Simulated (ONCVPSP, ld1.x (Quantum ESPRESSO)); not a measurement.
# Hardness and transferability of assorted potentials

Generated with ld1.x 7.5 (TM, RRKJ, ultrasoft, PAW), atompaw 4.2 or ONCVPSP 4.0.1. The cutoff is in Ry: for ld1.x and atompaw files where the sum of valence levels is converged to 10 mRy in a Bessel basis, for ONCV files where the hardest occupied wave has 1 mHa per electron of residual kinetic energy. The error is the largest all-electron minus pseudo excitation energy over each file’s own test configurations (ionisations up to +4, promotions, holes and added fractions of an electron), all of which were solved. The labels leave out finer settings (local radius, basis sizes, second energies), which also bear on the numbers. Spin-polarised tests are not counted. The rows are a selection from randomly drawn settings: files with unsolved tests, undetermined cutoffs or missed reference levels are left out.

A true bound ghost makes a file unfit for plane-wave use even where its test errors are small: the radial tests pick states by their node count and pass the ghost by.

| element | potential | cutoff (Ry) | largest error (meV) | bound ghosts |
| --- | --- | --- | --- | --- |
| Sc | TM, PBE, scalar-relativistic, rc 2.75/2.95/1.90 (spd), local smoothed, core correction yes, reference 3d1 4s1 4p0 | 50 | -203 | s |
| Bi | ONCV, PBE, scalar-relativistic, rc 1.40/1.50/1.70/1.35 (spdf), local smoothed, core correction yes, reference 5s2 5p6 5d10 6s2 6p3, qcut 9.4/11.3/7.5/8, projectors 2/2/2/1 | 71 | -59 | none |

Q: Fill in the row for Ti: ONCV, BLYP, scalar-relativistic, rc 2.80/1.10/1.35 (spd), local smoothed, core correction yes, reference 3p6 3d2 4s2, qcut 2.9/8.7/12.2, projectors 2/2/3.

A: cutoff 100 Ry, largest error +153 meV, bound ghosts: s.

Q: Fill in the row for Po: TM semilocal, LDA (PZ), scalar-relativistic, rc 1.75/2.30/1.75 (spd), local d, core correction yes, reference 6s2 6p2.

A: cutoff 30 Ry, largest error -179 meV, bound ghosts: none.

Q: Fill in the row for B: ONCV, PW91, scalar-relativistic, rc 1.40/1.45 (sp), local smoothed, core correction yes, reference 2s2, qcut 4.9/5, projectors 2/2.

A: cutoff 24 Ry, largest error +86 meV, bound ghosts: none.

Timing: 5 timed runs behind this took 2.3 to 5.4 s of wall time each (median 2.8 s), on one thread (processor not recorded).
